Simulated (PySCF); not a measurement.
Computed magnetic data of one metal complex (SC-NEVPT2 in the d shell, PySCF, with spin-orbit coupling):

```json
{"T / K": "2", "χT / cm³ K mol⁻¹": "2.578", "μeff / μB": "4.54"}
{"T / K": "5", "χT / cm³ K mol⁻¹": "2.580", "μeff / μB": "4.54"}
{"T / K": "10", "χT / cm³ K mol⁻¹": "2.583", "μeff / μB": "4.54"}
{"T / K": "20", "χT / cm³ K mol⁻¹": "2.588", "μeff / μB": "4.55"}
{"T / K": "30", "χT / cm³ K mol⁻¹": "2.594", "μeff / μB": "4.55"}
{"T / K": "50", "χT / cm³ K mol⁻¹": "2.604", "μeff / μB": "4.56"}
{"T / K": "75", "χT / cm³ K mol⁻¹": "2.618", "μeff / μB": "4.58"}
{"T / K": "100", "χT / cm³ K mol⁻¹": "2.631", "μeff / μB": "4.59"}
{"T / K": "150", "χT / cm³ K mol⁻¹": "2.659", "μeff / μB": "4.61"}
{"T / K": "200", "χT / cm³ K mol⁻¹": "2.686", "μeff / μB": "4.63"}
{"T / K": "250", "χT / cm³ K mol⁻¹": "2.713", "μeff / μB": "4.66"}
{"T / K": "300", "χT / cm³ K mol⁻¹": "2.740", "μeff / μB": "4.68"}
```

Powder magnetisation at 2 K: 1.11 μB at 0.5 T, 1.98 μB at 1 T, 2.92 μB at 2 T, 3.28 μB at 3 T, 3.48 μB at 5 T, 3.51 μB at 7 T.

Problem. Which of these complexes, all computed at model or optimised geometries, gave the data?
A. [Cr(H2O)6]3+ (d3, octahedral)
B. [Cr(NCH)4]3+ (d3, tetrahedral)
C. [Co(SH)5]3- (d7, square pyramidal)
D. [CoCl4]2- (d7, tetrahedral)

Solution. D. [CoCl4]2- (d7, tetrahedral) has NEVPT2: 2S+1 = 4, 4.68 μB at 300 K, 4.54 μB at 10 K, 3.51 μB at 7 T. The others: [Co(SH)5]3- (d7, square pyramidal) has NEVPT2: 2S+1 = 4, 4.86 μB at 300 K, 3.98 μB at 10 K, 2.29 μB at 7 T; [Cr(NCH)4]3+ (d3, tetrahedral) has NEVPT2: 2S+1 = 4, 3.45 μB at 300 K, 2.04 μB at 10 K, 1.26 μB at 7 T; [Cr(H2O)6]3+ (d3, octahedral) has NEVPT2: 2S+1 = 4, 3.84 μB at 300 K, 3.81 μB at 10 K, 2.93 μB at 7 T.

On [CoCl4]2-: No frequencies were computed for the optimised geometry.

Time and hardware: 4 timed runs behind this (inputs of 5 to 19 atoms) took 6 to 19 s of wall time each, on one thread of various AMD EPYC, Arm Neoverse and Intel Xeon processors. The hosts were shared with other jobs, which can slow a run.
